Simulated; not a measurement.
Results of a calculation; reference values are marked as such.
Kinetic energies: the exact non-interacting value of the Kohn-Sham orbitals and orbital-free approximations, in hartree. Species: B4+ 1s1; In+ [Kr] 4d10 5s2; Am2+ [Rn] 5f7; Cr [Ar] 3d5 4s1; Hs2+ [Rn] 5f14 6d5 7s1. Level of theory: non-relativistic Kohn-Sham, PBE, spin-polarised, spherical densities, point nucleus (a radial shooting solver on a logarithmic mesh with Libxc functionals). Every spin shell is full or empty, so the densities are truly spherical. Functionals are evaluated on that one density, not self-consistently.

| functional | B4+ | In+ | Am2+ | Cr | Hs2+ |
|---|---|---|---|---|---|
| exact | 12.4679 | 5739.59 | 27694.4 | 1043.36 | 37552.0 |
| Thomas-Fermi | 11.424 | 5434.4 | 26489 | 973.42 | 35984 |
| von Weizsacker | 12.468 | 2401.1 | 9252.7 | 557.37 | 12012 |
| TF + vW | 23.892 | 7835.5 | 35742 | 1530.8 | 47996 |
| TF + vW/5 | 13.918 | 5914.7 | 28340 | 1084.9 | 38386 |
| LC94 | 12.747 | 5744.1 | 27706 | 1043.2 | 37569 |
| APBEK | 12.728 | 5747.2 | 27711 | 1044.3 | 37573 |
| Pearson | 12.176 | 5687.1 | 27480 | 1029.2 | 37272 |
| PG1 | 19.355 | 6612.2 | 30913 | 1258.7 | 41706 |
| DePristo-Kress | 12.827 | 5734.9 | 27642 | 1042.5 | 37479 |
| Ernzerhof | 13.296 | 5717.4 | 27570 | 1040.2 | 37385 |

Run times: 5 timed runs behind this took 0.05 to 0.34 s of wall time each (median 0.2 s), on one thread (processor not recorded).
